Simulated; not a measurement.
Values are calculated unless marked as measured or tabulated.
Es96+, configuration [He] 2s1 (the NIST ground configuration).

Level of theory: non-relativistic Kohn-Sham, LDA (Slater exchange, Perdew-Wang correlation), spin-unpolarised, spherical densities, point nucleus; relativity is left out, which matters for an element this heavy; without spin polarisation the odd electron is poorly described (a radial shooting solver on a logarithmic mesh with Libxc functionals).

Energy parts (eV):
part                      energy
total                 -297018.79
kinetic                297008.55
electron-nucleus      -597033.52
Hartree                  4668.62
exchange-correlation    -1662.44

Orbitals (lengths in bohr, moments of r in powers of bohr; <r^-3> diverges for s and p1/2):
| orbital | occ. | eigenvalue (eV) | <1/r> | <r^-3> | <r> | <r^2> |
|---|---|---|---|---|---|---|
| 1s | 2 | -130416.7 | 98.61 | - | 0.01523 | 0.0003093 |
| 2s | 1 | -32067.43 | 24.40 | - | 0.06140 | 0.004398 |

The highest occupied level is 2s at -32067 eV. For comparison, the ionisation energy in NIST's Atomic Spectra Database is 39451 eV (theoretical). In exact Kohn-Sham theory the highest level is minus the ionisation energy, but local and semilocal functionals leave it too shallow, through self-interaction and a potential that decays too fast; potentials with the right tail come closer. The density falls to 0.001 e/bohr^3 at r = 0.23 bohr. Summed over all electrons, <r^2> = 0.005017 bohr^2, which gives a Langevin (diamagnetic) susceptibility term of -0.00397 x 10^-6 cm^3/mol.

Cost: the run behind this took 0.02 s (wall time) on one thread (processor not recorded).
